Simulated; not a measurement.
`[F][Sn]([Cl])([Cl])[Br]` + H₂O → `[OH][Sn]([F])([Cl])[Br]` + HCl at 400 K and 1 bar (formal hydrolysis of the Sn–Cl bond).

Computed with an electronic-structure code on PBE0-D4/def2-TZVP structures; ΔE is electronic, products minus reactants. CBS: MP2 limit from def2 TZ/QZ plus the TZ coupled-cluster correction, frozen cores. This one scheme is used for every species. Elements past krypton have def2 core potentials. For Br, Sn outer-core shells are correlated without core-valence functions, which leaves a few kJ/mol of doubt a bond. Scalar relativity is left out up to krypton. Each species was taken in one conformer, which may not be the lowest.

| species | CCSD(T)/CBS energy (Eh) | H − E (kJ/mol) | S (J/(mol·K)) |
| --- | --- | --- | --- |
| `[F][Sn]([Cl])([Cl])[Br]` | -3806.86426 | 46.3 | 418.5 |
| H₂O | -76.37941 | 69.8 | 198.6 |
| `[OH][Sn]([F])([Cl])[Br]` | -3422.83962 | 79.5 | 433.6 |
| HCl | -460.38127 | 29.6 | 195.4 |

H − E and S are ideal-gas, rigid-rotor, harmonic terms from PBE0-D4/def2-TZVP, for one conformer and one mirror image of each species. 1 Eh = 2625.50 kJ/mol, R = 8.31446 J/(mol·K).

**Question.** By hand: ΔE, ΔH, ΔS and ΔG.

**Answer.** ΔE = (-3422.83962) + (-460.38127) − (-3806.86426) − (-76.37941) = 0.02278 Eh = 59.8 kJ/mol. Δ(H − E) = 79.5 + 29.6 − 46.3 − 69.8 = -7.0, so ΔH = 52.8 kJ/mol. ΔS = 433.6 + 195.4 − 418.5 − 198.6 = 11.9 J/(mol·K). ΔG = 52.8 − 400 × (11.9)/1000 = 48.0 kJ/mol.

**Question.** By hand: the equilibrium constant, and the temperature at which ΔG would vanish if ΔH and ΔS stayed fixed.

**Answer.** log₁₀ K = −ΔG/(RT ln 10) = -6.3. ΔG = 0 at ΔH/ΔS = 4437 K, far beyond where these terms or the molecules hold.

The number of gas molecules stays the same, so ΔS is small and ΔH decides. A doubt of 5 kJ/mol in ΔE shifts log₁₀ K by 0.7 here. Other conformers and mirror images would add mixing entropy, several J/(mol·K) or more a flexible species. Modes under 60 cm⁻¹, often nearly free rotors, make the harmonic entropy too high. These are equilibria of isolated gas molecules and say nothing of rates. Largest T1 diagnostic: 0.012 (customary marks: 0.02 for closed shells, 0.045 for open ones).

Wall times of runs on species here (2 to 6 atoms): PBE0-D4/def2-TZVP relaxation (4 runs), 0.65 s to 3.7 min each; PBE0-D4/def2-TZVP vibrational analysis (4 runs), 0.8 s to 2 min each. They ran on 2 to 4 threads of Arm Neoverse V2 or Intel Xeon Platinum 8488C (where recorded). Some hosts were shared, so the times are rough. The program was a development build.
